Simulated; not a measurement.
A set of 12 reactions (ligand exchange), with CCSD(T)/CBS values in kJ/mol:

```tsv
reaction	ΔE
`BO[Si](C)(O)O` + `[OH][GeH3]` → `B[O][GeH3]` + `C[Si](O)(O)O`	-10.4
`OCB[SiH3]` + `OCS` → `[SiH3]BOCS` + CH₃OH	-148.5
`C[SiH](O)Br` + `BO` → `BO[SiH](C)Br` + H₂O	3.2
`[F][Sn]([F])([F])[SH]` + H–F → `[F][Sn]([F])([F])[F]` + H₂S	36.0
`[SiH3]C(Cl)Cl` + `N1[SiH2]P1` → `[SiH3]N1[SiH2]P1` + `ClCCl`	-82.7
`C=C[SiH](Cl)S[SiH2]Cl` + H–F → `F[SiH](Cl)S[SiH2]Cl` + `C=C`	-120.1
`[CH3][Al]([OH])[CH2]Cl` + H–F → `[OH][Al]([F])[CH2]Cl` + CH₄	-186.6
`C#CB(C)F` + CH₃OH → `COB(C)F` + `C#C`	-96.1
`BOC(B)O` + `OCF` → `BOCF` + `BOCO`	-163.5
`O[SiH](O)O[SiH](O)F` + H–F → `O[SiH](O)O[SiH](F)F` + H₂O	-40.1
`C[CH2][Sn][Cl]` + CH₃OH → `C[O][Sn][Cl]` + `CC`	-114.5
`Cl[SiH2][ZnH]` + `N[SiH](O)O` → `O[SiH](O)N[SiH2]Cl` + `[ZnH2]`	-53.1
```

Calculated with an electronic-structure code (gas phase, PBE0-D4/def2-TZVP geometries, no zero-point term in ΔE). CCSD(T)/CBS adds triple-zeta CCSD(T) − MP2 to the extrapolated MP2 energy (def2 sets, frozen cores). This one scheme is used for every species. DFT in def2-TZVPP. B3LYP here is the variant with VWN-RPA as its local correlation; programs differ in this. def2 core potentials past Kr. For Br, Ge, Sn outer-core shells are correlated without core-valence functions, which leaves a few kJ/mol of doubt a bond. Scalar relativity is left out up to krypton. One conformer a species, not always the lowest. Close contacts that the SMILES don't draw, and that count in the energies: Cl···Al 2.60 Å in `[CH3][Al]([OH])[CH2]Cl`; Cl···Al 2.59 Å in `[OH][Al]([F])[CH2]Cl`; B···O 1.72 Å in `BOC(B)O`.

(1) Give the mean, mean absolute and largest difference (level minus CCSD(T)/CBS, kJ/mol) for: PBE-D4, PBE0-D4, B3LYP-D4, ωB97M-V, B2PLYP, PBE, PBE0, B3LYP, HF/def2-TZVPP, MP2/def2-TZVPP, CCSD(T)/def2-TZVPP, HF/CBS(def2), MP2/CBS(def2), CCSD/CBS(def2). (Estimate.)

The largest T1 diagnostic in the set is 0.017, for `C[O][Sn][Cl]` (customary mark 0.02).

CCSD(T)/CBS is a level of theory with its own doubt, and the functionals carry their triple-zeta basis error, so these figures describe this set and don't rank the functionals.

## Answers

(1) Computed: 
| level | mean | mean absolute | largest |
| --- | --- | --- | --- |
| PBE-D4 | 6.2 | 7.0 | 16.6 |
| PBE0-D4 | 4.9 | 4.9 | 8.3 |
| B3LYP-D4 | -2.2 | 3.2 | -7.9 |
| ωB97M-V | -0.3 | 2.7 | -5.9 |
| B2PLYP | -3.9 | 5.5 | -14.0 |
| PBE | 5.3 | 7.6 | 20.2 |
| PBE0 | 4.1 | 4.9 | 14.6 |
| B3LYP | -3.7 | 7.6 | -21.8 |
| HF/def2-TZVPP | -11.5 | 12.4 | -34.3 |
| MP2/def2-TZVPP | -0.7 | 3.3 | -9.9 |
| CCSD(T)/def2-TZVPP | -1.0 | 2.4 | -4.4 |
| HF/CBS(def2) | -12.9 | 13.8 | -36.9 |
| MP2/CBS(def2) | 0.3 | 2.6 | 6.3 |
| CCSD/CBS(def2) | -1.2 | 2.1 | -5.5 |

Wall times of runs on species here (2 to 13 atoms): PBE-D4/def2-TZVPP single point (42 runs), 0.2 to 9.5 s each on 2 to 4 threads, plus one NVIDIA H100 GPU for 6 of the runs; B3LYP-D4/def2-TZVPP single point (42 runs), 0.25 to 13 s each on 2 to 4 threads, plus one NVIDIA H100 GPU for 6 of the runs; CCSD(T)/def2-TZVPP single point (40 runs), 0.25 s to 8.7 min each on 2 to 4 threads, plus one NVIDIA H100 GPU for 7 of the runs; PBE0-D4/def2-TZVP vibrational analysis (34 runs), 0.8 s to 3.1 min each on 2 to 4 threads, plus one NVIDIA H100 GPU for one of the runs. They ran on various AMD EPYC, Arm Neoverse and Intel Xeon processors (where recorded). Some hosts and some GPUs were shared, so the times are rough. The program was a development build.
